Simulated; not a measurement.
C2H8AlClSi, SMILES `[AlH2][CH2][SiH2]CCl`. Total charge 0; spin multiplicity 1.

```xyz
13

Al   -1.914    1.042    1.475
C    -1.003    0.261   -0.059
Si    0.735   -0.306    0.266
C     1.602   -0.910   -1.299
Cl    1.642    0.398   -2.516
H    -2.799    0.124    2.420
H    -1.761    2.592    1.779
H    -1.575   -0.599   -0.427
H    -0.947    1.008   -0.861
H     1.558    0.794    0.839
H     0.745   -1.442    1.234
H     1.083   -1.758   -1.749
H     2.634   -1.204   -1.101
```

Q: List the harmonic frequencies (cm⁻¹, unscaled) at PBE0-D4/def2-TZVP. (An estimate is asked.)

A: Computed: 32, 66, 91, 113, 151, 253, 411, 475, 542, 580, 604, 677, 738, 763, 784, 788, 802, 873, 940, 973, 977, 1124, 1192, 1374, 1429, 1919, 1927, 2192, 2214, 3040, 3085, 3105, 3147.

Q: Is this a minimum?

A: Yes, all 33 modes are real.

Q: Give the ideal-gas thermochemistry at 298.15 K and 1 bar (rigid rotor, harmonic oscillator; point group C1, symmetry number 1).

A: Zero-point energy 223.6 kJ/mol; H(298) − E = 249.6 kJ/mol; entropy 399.6 J/(mol·K), of which translation 168.8, rotation 120.1, vibration 110.7; G(298) − E = 130.4 kJ/mol. Modes under 100 cm⁻¹ are hindered rotations or soft bends, so the harmonic entropy is rough.

Q: And at 400, 500, 600, 800 and 1000 K?

A: 
```tsv
T (K)	H − E (kJ/mol)	S (J/mol/K)	G − E (kJ/mol)
400	264.8	443.5	87.4
500	282.3	482.5	41.1
600	301.8	517.8	-8.9
800	345.0	579.9	-118.9
1000	392.6	632.8	-240.3
```

Wall times of runs on this molecule (13 atoms): PBE0-D4/def2-TZVP relaxation, 2.6 min; PBE0-D4/def2-TZVP vibrational analysis, 8.9 min. They ran on 4 threads of AMD EPYC 7571. The hosts were shared, so the times are rough. The program was a development build.
